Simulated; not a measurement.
Correlation energies of C2H7FSi2, SMILES `FC1[SiH2]C[SiH2]1` by basis set

Cartesian coordinates in Å:
```
F -2.457 0.734 -0.137
C -1.321 -0.005 0.127
Si 0.153 0.727 1.097
C 1.292 -0.381 0.070
Si -0.068 -0.452 -1.244
H -1.620 -0.940 0.626
H 0.345 2.162 0.763
H 0.167 0.552 2.575
H 2.255 0.031 -0.228
H 1.454 -1.352 0.543
H 0.063 0.659 -2.222
H -0.262 -1.736 -1.970
```

The species carries charge 0 and has multiplicity 1. All single points use the PBE0-D4/def2-TZVP geometry. Frozen core, restricted reference. CBS rows extrapolate triple and quadruple zeta; past MP2 they add the triple-zeta difference.

```tsv
basis	HF (Eh)	MP2 corr.
def2-TZVPP	-757.18547	-0.83154
def2-QZVPP	-757.21139	-0.89595
```

(1) Estimate the CCSD correlation energy and the (T) correction in each basis where they were run (hartree).

Answers

(1) 
| basis | CCSD corr. | (T) |
| --- | --- | --- |
| def2-TZVPP | -0.88319 | -0.03365 |
| CBS(def2) | -0.99531 | as TZ |

Wall-clock times of runs on this molecule (12 atoms): PBE0-D4/def2-TZVPP single point, 2 s; PBE0-D4/def2-TZVP relaxation, 13 s; MP2/def2-QZVPP single point, 16 s. They ran on 4 threads of Intel Xeon 6975P-C. The hosts were shared with other jobs. The program was a development build.
